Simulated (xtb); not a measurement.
xtb input (GFN2-xTB):

```bash
xtb mol.xyz --gfn 2 --ohess tight --chrg -1 --uhf 0
```
mol.xyz:
```
4

I     -1.79807932     0.74904540     0.21719915
C     -0.04034689    -0.44275039     0.20574676
I      1.82598768     0.73647128     0.16555854
H      0.01152536    -1.03116106    -0.63573365
```

Output:

```
-----------------------------------------------------------
     |                   =====================                   |
     |                           x T B                           |
     |                   =====================                   |
     |                         S. Grimme                         |
     |          Mulliken Center for Theoretical Chemistry        |
     |                    University of Bonn                     |
      -----------------------------------------------------------

   xtb is free software: you can redistribute it and/or modify it under
   the terms of the GNU Lesser General Public License as published by
   the Free Software Foundation, either version 3 of the License, or
   (at your option) any later version.

   xtb is distributed in the hope that it will be useful,
   but WITHOUT ANY WARRANTY; without even the implied warranty of
   MERCHANTABILITY or FITNESS FOR A PARTICULAR PURPOSE.  See the
   GNU Lesser General Public License for more details.

   Cite this work as:
   * C. Bannwarth, E. Caldeweyher, S. Ehlert, A. Hansen, P. Pracht,
     J. Seibert, S. Spicher, S. Grimme, WIREs Comput. Mol. Sci., 2020, 11,
     e01493. DOI: 10.1002/wcms.1493

   for GFN2-xTB:
   * C. Bannwarth, S. Ehlert and S. Grimme., J. Chem. Theory Comput., 2019,
     15, 1652-1671. DOI: 10.1021/acs.jctc.8b01176
   for GFN1-xTB:
   * S. Grimme, C. Bannwarth, P. Shushkov, J. Chem. Theory Comput., 2017,
     13, 1989-2009. DOI: 10.1021/acs.jctc.7b00118
   for GFN0-xTB:
   * P. Pracht, E. Caldeweyher, S. Ehlert, S. Grimme, ChemRxiv, 2019, preprint.
     DOI: 10.26434/chemrxiv.8326202.v1
   for GFN-FF:
   * S. Spicher and S. Grimme, Angew. Chem. Int. Ed., 2020, 59, 15665-15673.
     DOI: 10.1002/anie.202004239

   for ALPB and GBSA implicit solvation:
   * S. Ehlert, M. Stahn, S. Spicher, S. Grimme, J. Chem. Theory Comput.,
     2021, 17, 4250-4261. DOI: 10.1021/acs.jctc.1c00471

   for ddCOSMO and CPCM-X implicit solvation:
   * M. Stahn, S. Ehlert, S. Grimme, J. Phys. Chem. A,
     2023, XX, XXXX-XXXX. DOI: 10.1021/acs.jpca.3c04382

   for DFT-D4:
   * E. Caldeweyher, C. Bannwarth and S. Grimme, J. Chem. Phys., 2017,
     147, 034112. DOI: 10.1063/1.4993215
   * E. Caldeweyher, S. Ehlert, A. Hansen, H. Neugebauer, S. Spicher,
     C. Bannwarth and S. Grimme, J. Chem. Phys., 2019, 150, 154122.
     DOI: 10.1063/1.5090222
   * E. Caldeweyher, J.-M. Mewes, S. Ehlert and S. Grimme, Phys. Chem. Chem. Phys.
     2020, 22, 8499-8512. DOI: 10.1039/D0CP00502A

   for sTDA-xTB:
   * S. Grimme and C. Bannwarth, J. Chem. Phys., 2016, 145, 054103.
     DOI: 10.1063/1.4959605

   in the mass-spec context:
   * V. Asgeirsson, C. Bauer and S. Grimme, Chem. Sci., 2017, 8, 4879.
[...]
     1  53 I    0.982 --     2 C    0.968
     2   6 C    2.938 --     4 H    1.002     3 I    0.969     1 I    0.968
     3  53 I    0.982 --     2 C    0.969
     4   1 H    0.997 --     2 C    1.002
 ---------------------------------------------------------------------------

Topologies differ in total number of bonds
Writing topology from bond orders to xtbtopo.mol

molecular dipole:
                 x           y           z       tot (Debye)
 q only:       -0.005      -0.892      -0.260
   full:       -0.013      -1.309      -0.742       3.825
molecular quadrupole (traceless):
                xx          xy          yy          xz          yz          zz
 q only:       -8.398       0.060       2.879       0.143      -0.593       5.519
  q+dip:      -15.945       0.112       5.044       0.279       0.143      10.902
   full:      -14.247       0.105       5.036       0.246       0.316       9.211

           -------------------------------------------------
          |                Geometry Summary                 |
           -------------------------------------------------

      molecular mass/u    :      266.8276204
   center of mass at/Å    :        0.0048460       0.6965626       0.1654632
  moments of inertia/u·Å² :        0.2286830E+02   0.8506060E+03   0.8714824E+03
rotational constants/cm⁻¹ :        0.7371614E+00   0.1981838E-01   0.1934363E-01

           -------------------------------------------------
          |               Frequency Printout                |
           -------------------------------------------------
 projected vibrational frequencies (cm⁻¹)
eigval :       -0.00    -0.00    -0.00    -0.00     0.00     0.00
eigval :      108.14   448.34   454.75   955.19  1186.50  2708.03
 reduced masses (amu)
   1: 14.57   2:119.46   3:125.89   4:123.94   5:121.12   6:125.28   7:122.77   8: 19.86
   9: 21.24  10:  2.77  11:  1.74  12:  1.85
 IR intensities (km·mol⁻¹)
   1:  1.59   2:  2.46   3:  1.63   4:  1.44   5:  3.64   6:  2.51   7:  0.08   8: 44.45
   9:  0.59  10:  0.32  11: 63.99  12:156.62
 Raman intensities (Ä⁴*amu⁻¹)
   1:  0.00   2:  0.00   3:  0.00   4:  0.00   5:  0.00   6:  0.00   7:  0.00   8:  0.00
   9:  0.00  10:  0.00  11:  0.00  12:  0.00
 output can be read by thermo (or use thermo option).
 writing <g98.out> molden fake output.
 recommended (thermochemical) frequency scaling factor: 1.0
           -------------------------------------------------
          |             Thermodynamic Functions             |
           -------------------------------------------------

cs  symmetry found (for desy threshold:  0.10E+00) used in thermo

          ...................................................
          :                      SETUP                      :
          :.................................................:
          :  # frequencies                           6      :
          :  # imaginary freq.                       0      :
          :  linear?                             false      :
          :  only rotor calc.                    false      :
          :  symmetry                               cs      :
          :  rotational number                       1      :
          :  scaling factor                  1.0000000      :
          :  rotor cutoff                   50.0000000 cm⁻¹ :
          :  imag. cutoff                  -20.0000000 cm⁻¹ :
          :.................................................:
Note: The following floating-point exceptions are signalling: IEEE_DENORMAL
normal termination of xtb

    mode    ω/cm⁻¹     T·S(HO)/kcal·mol⁻¹    T·S(FR)/kcal·mol⁻¹   T·S(vib)
   ------------------------------------------------------------------------
       1    108.14    -0.98451 ( 95.63%)    -0.82795 (  4.37%)    -0.97767
   ------------------------------------------------------------------------

   temp. (K)  partition function   enthalpy   heat capacity  entropy
                                   cal/mol     cal/K/mol   cal/K/mol   J/K/mol
 298.15  VIB   3.17                  819.348      5.260      5.018
         ROT  0.315E+06              888.752      2.981     28.137
         INT  0.997E+06             1708.100      8.241     33.155
         TR   0.422E+28             1481.254      4.968     42.624
         TOT                        3189.3543    13.2087    75.7789   317.0590

       T/K    H(0)-H(T)+PV         H(T)/Eh          T*S/Eh         G(T)/Eh
   ------------------------------------------------------------------------
    298.15    0.508256E-02    0.184348E-01    0.360050E-01   -0.175702E-01
   ------------------------------------------------------------------------

         :::::::::::::::::::::::::::::::::::::::::::::::::::::
         ::                  THERMODYNAMIC                  ::
         :::::::::::::::::::::::::::::::::::::::::::::::::::::
         :: total free energy         -10.468733381793 Eh   ::
         ::.................................................::
         :: total energy              -10.451163141472 Eh   ::
         :: zero point energy           0.013352209223 Eh   ::
         :: G(RRHO) w/o ZPVE           -0.030922449543 Eh   ::
         :: G(RRHO) contrib.           -0.017570240320 Eh   ::
         :::::::::::::::::::::::::::::::::::::::::::::::::::::

optimized geometry written to: xtbopt.xyz

           -------------------------------------------------
          | TOTAL ENERGY              -10.451163141472 Eh   |
          | TOTAL ENTHALPY            -10.432728372724 Eh   |
          | TOTAL FREE ENERGY         -10.468733381793 Eh   |
          | GRADIENT NORM               0.000620741571 Eh/α |
          | HOMO-LUMO GAP               3.489517161832 eV   |
           -------------------------------------------------

------------------------------------------------------------------------
------------------------------------------------------------------------
 total:
 SCF:
 ANC optimizer:
 analytical hessian:
```
